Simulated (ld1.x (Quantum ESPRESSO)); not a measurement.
## Wu–Cohen ultrasoft dataset for Ga (Z = 31), scalar-relativistic all-electron reference.

| Property | Result |
| --- | --- |
| Element | Ga (Z = 31) |
| Generator | ld1.x (Quantum ESPRESSO) 7.5 |
| Type | ultrasoft |
| Functional | Wu–Cohen |
| Relativity | scalar-relativistic |
| Frozen core | [Ne] 3s2 |
| Valence charge | 19 |
| Reference configuration | 3p6 3d10 4s2 4p1 |
| Partial waves | 4s (bound): rcut 1.05, rcutus 1.30 bohr; 4s channel at 1.1 Ry: rcut 1.05, rcutus 1.30 bohr; 3p (bound): rcut 1.00, rcutus 1.10 bohr; 4p (bound): rcut 1.00, rcutus 1.10 bohr; 3d (bound): rcut 0.75, rcutus 1.00 bohr; 3d channel at 0.35 Ry: rcut 0.75, rcutus 1.00 bohr |
| Local potential | all-electron potential smoothed inside 1.20 bohr (lloc = -1) |
| Core correction | Bessel-smoothed model core inside 0.95 bohr |
| Augmentation charge | PSQ, radius 0.75 bohr |

**Question.** Does the generator finish with these settings?

**Answer.** No. ld1.x (Quantum ESPRESSO) 7.5 stopped with "chargeps: negative rho": the pseudo-density turned negative during the self-consistent test, most likely because a state had been found with a wrong node count and its wave set to zero before. Before that it printed "Warning: n=1, l=0 expected 0 nodes, found 1".

The calculation behind this lasted 0.42 s of wall time on one thread (processor not recorded).
